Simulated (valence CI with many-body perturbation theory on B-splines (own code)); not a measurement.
## Energy levels of Md LXXXVII

Method: configuration interaction combined with many-body perturbation theory (CI+MBPT): five valence electrons over a frozen Dirac-Fock core [Ne], a basis of 9 s, 9 p, 8 d, 6 f, 3 g, 1 h functions for each j, with the one-electron correlation potential Σ1 (screened to all orders), the two-electron term Σ2, the three-electron term Σ3, Breit, model QED; selected single and double excitations, second order for the rest, scaled by the run's own slope (own B-spline code, finite nucleus).

The last digits are not significant, and no measured levels were compared; by estimate large intervals hold to a few tenths of a per cent, small ones and those within an open d or f shell to about a per cent. Among the levels kept, up to 1200 cm⁻¹ of a level comes from second order outside the variational space, and about a tenth of that is noise between levels of different J, which matters for small intervals.

Levels 1 to 34 of 34, with energies above the lowest level, (3s^2 3p1/2^2 3p3/2) J=3/2. "Leading %" is the weight of the configuration and term that name the level; weights of strongly mixed levels are sums over their largest components and can fall short, so below about 35 % the name and the second component can differ from the true leading terms, or belong to a minority configuration. In the jj column 3d3/2^4 stands for four electrons in 3d with j = 3/2. Lifetimes count E1, E2, E3, M1 and M2 decay at the calculated energies, and are blank where another channel may lead or the interval is too uncertain; long ones can be off by a factor of two.

```csv
No.,Configuration,Term,J,E (× 10³ cm⁻¹),Leading %,Lifetime,Leading jj
1,3s2 3p3,2P°,3/2,0.00,49,,3s^2 3p1/2^2 3p3/2 (100 %)
2,3s2 3p2 3d,2D,3/2,2780.6,43,36.8 ps,3s^2 3p1/2^2 3d3/2 (100 %)
3,3s2 3p2 3d,2D,5/2,5694.4,37,640 fs,3s^2 3p1/2^2 3d5/2 (100 %)
4,3s2 3p3,4S°,3/2,13408,55,24.8 ps,3s^2 3p1/2 3p3/2^2 (100 %)
5,3s2 3p3,2D°,5/2,13532,100,37.9 ps,3s^2 3p1/2 3p3/2^2 (100 %)
6,3s2 3p3,2P°,1/2,13725,100,40.6 ps,3s^2 3p1/2 3p3/2^2 (100 %)
7,3s 3p4,4P,5/2,15793,63,185 fs,3s 3p1/2^2 3p3/2^2 (92 %)
8,3s2 3p2 3d,4F,3/2,16038,22,190 fs,3s^2 3p1/2 3p3/2 3d3/2 (60 %)
9,3s 3p4,2S,1/2,16133,36,153 fs,3s 3p1/2^2 3p3/2^2 (55 %)
10,3s2 3p2 3d,4F,5/2,16135,47,24.7 ps,3s^2 3p1/2 3p3/2 3d3/2 (98 %)
11,3s2 3p2 3d,4D,1/2,16200,56,915 fs,3s^2 3p1/2 3p3/2 3d3/2 (77 %)
12,3s2 3p2 3d,4D,3/2,16221,24,162 fs,3s^2 3p1/2 3p3/2 3d3/2 (77 %)
13,3s2 3p2 3d,2G,7/2,16268,58,124 ps,3s^2 3p1/2 3p3/2 3d3/2 (100 %)
14,3s2 3p2 3d,2D,5/2,16672,37,18.0 fs,3s^2 3p1/2 3p3/2 3d3/2 (95 %)
15,3s2 3p2 3d,2P,1/2,16853,32,12.0 fs,3s^2 3p1/2 3p3/2 3d3/2 (78 %)
16,3s2 3p2 3d,2D,3/2,16910,22,7.96 fs,3s^2 3p1/2 3p3/2 3d3/2 (62 %)
17,3s 3p3 3d,4D°,5/2,18534,28,4.10 ps,3s 3p1/2^2 3p3/2 3d3/2 (97 %)
18,3s 3p3 3d,4D°,3/2,18554,29,860 fs,3s 3p1/2^2 3p3/2 3d3/2 (96 %)
19,3s 3p3 3d,4P°,1/2,18594,47,3.93 ps,3s 3p1/2^2 3p3/2 3d3/2 (99 %)
20,3s 3p3 3d,2F°,7/2,18673,28,4.75 ps,3s 3p1/2^2 3p3/2 3d3/2 (99 %)
21,3s 3p3 3d,2D°,3/2,18850,19,146 fs,3s 3p1/2^2 3p3/2 3d3/2 (79 %)
22,3s2 3p 3d2,4G°,5/2,18877,30,234 fs,3s^2 3p1/2 3d3/2^2 (61 %)
23,3s2 3p2 3d,4D,7/2,18882,48,35.1 ps,3s^2 3p1/2 3p3/2 3d5/2 (100 %)
24,3s 3p3 3d,4D°,1/2,19010,36,58.6 fs,3s 3p1/2^2 3p3/2 3d3/2 (78 %)
25,3s2 3p2 3d,2G,9/2,19023,65,478 ps,3s^2 3p1/2 3p3/2 3d5/2 (100 %)
26,3s2 3p2 3d,2P,3/2,19051,48,752 fs,3s^2 3p1/2 3p3/2 3d5/2 (99 %)
27,3s2 3p2 3d,2F,5/2,19092,41,890 fs,3s^2 3p1/2 3p3/2 3d5/2 (100 %)
28,3s2 3p 3d2,4G°,5/2,19202,19,16.1 fs,3s 3p1/2^2 3p3/2 3d3/2 (62 %)
29,3s2 3p2 3d,4P,5/2,19274,41,308 fs,3s^2 3p1/2 3p3/2 3d5/2 (98 %)
30,3s2 3p2 3d,2F,7/2,19323,69,372 fs,3s^2 3p1/2 3p3/2 3d5/2 (99 %)
31,3s2 3p2 3d,2D,3/2,19432,59,521 fs,3s^2 3p1/2 3p3/2 3d5/2 (100 %)
32,3s2 3p2 3d,2P,1/2,19461,54,404 fs,3s^2 3p1/2 3p3/2 3d5/2 (99 %)
33,3s2 3p 3d2,2P°,1/2,19677,39,12.5 fs,3s^2 3p1/2 3d3/2^2 (78 %)
34,3s2 3p 3d2,2D°,3/2,19748,33,8.09 fs,3s^2 3p1/2 3d3/2^2 (77 %)
```

The ionisation energy to 3s2 3p2 3P_0 of the next ion comes out as 12685 eV (NIST: 12680 ± 240 eV (theoretical)). All 34 levels together are meant to be complete up to 20209 × 10³ cm⁻¹.

Timing: the run behind this took 36 s (wall time) on one thread of Arm Neoverse V1. The host was shared with other jobs, which can slow a run.
